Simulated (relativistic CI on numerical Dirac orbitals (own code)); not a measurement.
**Inner-shell lines of Cd²⁵⁺**

Calculated at this level of theory: Dirac-Coulomb-Breit CI, separate exchange-only KLI orbitals for each configuration, model QED, valence Slater integrals scaled by 0.9 (own radial code, finite nucleus).

Configurations in the expansion (outside the closed core 2s2 2p6 3s2 3p6): 1s²3d⁵, 1s3d⁵4p. Levels of other configurations are missing.

The table holds the strongest lines. The upper levels have an inner-shell vacancy. Auger decay, open to those above the ionisation limit, is not computed, and radiative decays to configurations outside the model are missing too. Absolute energies can be off by a few tenths of a per cent, so close lines can change order. LS names give the leading component, which can be well under half, for lower levels too. Brackets number the levels in order of energy.

| E (eV) | Upper | Lower | A (s⁻¹) | gA (s⁻¹) |
| --- | --- | --- | --- | --- |
| 26991.5 | 1s3d⁵4p ⁴H°13/2 [50] | 1s²3d⁵ ⁴G11/2 [4] | 7.89e+13 | 1.10e+15 |
| 26992.3 | 1s3d⁵4p ²K°13/2 [85] | 1s²3d⁵ ²I11/2 [11] | 8.32e+13 | 1.16e+15 |
| 26992.4 | 1s3d⁵4p ²K°15/2 [99] | 1s²3d⁵ ²I13/2 [15] | 8.43e+13 | 1.35e+15 |
| 27006.6 | 1s3d⁵4p ⁴H°13/2 [139] | 1s²3d⁵ ⁴G11/2 [4] | 2.01e+14 | 2.81e+15 |
| 27006.7 | 1s3d⁵4p ⁴F°7/2 [107] | 1s²3d⁵ ⁴G5/2 [2] | 1.34e+14 | 1.07e+15 |
| 27007.0 | 1s3d⁵4p ⁴G°9/2 [138] | 1s²3d⁵ ⁴G7/2 [3] | 1.28e+14 | 1.28e+15 |
| 27007.3 | 1s3d⁵4p ⁴F°9/2 [198] | 1s²3d⁵ ⁴D7/2 [9] | 1.53e+14 | 1.53e+15 |
| 27007.3 | 1s3d⁵4p ⁴H°11/2 [160] | 1s²3d⁵ ⁴G9/2 [6] | 1.38e+14 | 1.66e+15 |
| 27007.3 | 1s3d⁵4p ²H°11/2 [255] | 1s²3d⁵ ²G9/2 [16] | 1.34e+14 | 1.61e+15 |
| 27007.4 | 1s3d⁵4p ²K°13/2 [227] | 1s²3d⁵ ²I11/2 [11] | 1.20e+14 | 1.68e+15 |
| 27007.5 | 1s3d⁵4p ²K°15/2 [252] | 1s²3d⁵ ²I13/2 [15] | 2.10e+14 | 3.37e+15 |
| 27007.6 | 1s3d⁵4p ⁴G°9/2 [356] | 1s²3d⁵ ⁴F7/2 [26] | 1.17e+14 | 1.17e+15 |
| 27007.8 | 1s3d⁵4p ⁴H°13/2 [231] | 1s²3d⁵ ²I11/2 [11] | 8.28e+13 | 1.16e+15 |
| 27007.9 | 1s3d⁵4p ²G°7/2 [306] | 1s²3d⁵ ⁴F5/2 [20] | 1.41e+14 | 1.13e+15 |
| 27007.9 | 1s3d⁵4p ²I°11/2 [298] | 1s²3d⁵ ²H9/2 [19] | 2.10e+14 | 2.52e+15 |
| 27008.1 | 1s3d⁵4p ⁴G°11/2 [158] | 1s²3d⁵ ⁴G11/2 [4] | 9.17e+13 | 1.10e+15 |
| 27008.2 | 1s3d⁵4p ²I°13/2 [262] | 1s²3d⁵ ²I13/2 [15] | 2.00e+14 | 2.80e+15 |
| 27008.4 | 1s3d⁵4p ²H°11/2 [361] | 1s²3d⁵ ²H11/2 [25] | 1.00e+14 | 1.20e+15 |
| 27008.4 | 1s3d⁵4p ²G°9/2 [344] | 1s²3d⁵ ²F7/2 [24] | 1.90e+14 | 1.90e+15 |
| 27008.4 | 1s3d⁵4p ²F°7/2 [283] | 1s²3d⁵ ²F5/2 [18] | 1.35e+14 | 1.08e+15 |
| 27008.5 | 1s3d⁵4p ²I°13/2 [363] | 1s²3d⁵ ²H11/2 [25] | 2.03e+14 | 2.84e+15 |
| 27008.5 | 1s3d⁵4p ²H°11/2 [409] | 1s²3d⁵ ²G9/2 [32] | 1.68e+14 | 2.02e+15 |
| 27008.8 | 1s3d⁵4p ²G°7/2 [420] | 1s²3d⁵ ²G7/2 [33] | 1.68e+14 | 1.34e+15 |
| 27008.8 | 1s3d⁵4p ²F°7/2 [410] | 1s²3d⁵ ²D5/2 [31] | 1.44e+14 | 1.15e+15 |
| 27008.8 | 1s3d⁵4p ²H°9/2 [325] | 1s²3d⁵ ²G7/2 [21] | 1.17e+14 | 1.17e+15 |
| 27008.9 | 1s3d⁵4p ²F°7/2 [274] | 1s²3d⁵ ²G9/2 [16] | 1.45e+14 | 1.16e+15 |
| 27009.1 | 1s3d⁵4p ²F°7/2 [393] | 1s²3d⁵ ²D5/2 [30] | 1.82e+14 | 1.46e+15 |
| 27009.1 | 1s3d⁵4p ²G°7/2 [351] | 1s²3d⁵ ²F7/2 [24] | 1.32e+14 | 1.06e+15 |
| 27009.1 | 1s3d⁵4p ²I°11/2 [271] | 1s²3d⁵ ²I13/2 [15] | 9.10e+13 | 1.09e+15 |
| 27009.3 | 1s3d⁵4p ²H°11/2 [373] | 1s²3d⁵ ²G9/2 [28] | 1.25e+14 | 1.50e+15 |
| 27010.0 | 1s3d⁵4p ²G°9/2 [419] | 1s²3d⁵ ²G9/2 [32] | 2.05e+14 | 2.05e+15 |
| 27010.0 | 1s3d⁵4p ²H°9/2 [425] | 1s²3d⁵ ²G7/2 [33] | 1.95e+14 | 1.95e+15 |
| 27010.2 | 1s3d⁵4p ²G°7/2 [374] | 1s²3d⁵ ⁴F7/2 [26] | 1.45e+14 | 1.16e+15 |
| 27010.7 | 1s3d⁵4p ²F°5/2 [451] | 1s²3d⁵ ²D3/2 [37] | 2.00e+14 | 1.20e+15 |
| 27010.8 | 1s3d⁵4p ²D°5/2 [449] | 1s²3d⁵ ²D5/2 [36] | 1.98e+14 | 1.19e+15 |

The run behind this took 0.9 s (wall time) on one thread (processor not recorded).
